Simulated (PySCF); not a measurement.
Acid–base and redox partners of C1CCO1. All species are isolated molecules in the gas phase. Strings in code marks are SMILES.

These are PBE-D3(BJ)/def2-TZVP // B3LYP-D3(BJ)/def2-TZVP in PySCF values and carry that method's errors. 

| species | dipole moment (D) |
|---|---|
| neutral parent (`C1COC1`) | 1.83 |
| proton added at O3 (`C1[OH+]CC1`) | – |
| H atom removed from C1 (`[CH]1COC1`) | ? |
| H atom removed from C2 (`[CH]1CCO1`) | 1.84 |

Problem. Fill in the missing entries.

Solution. 
- H atom removed from C1 (`[CH]1COC1`), dipole moment (D): 1.59
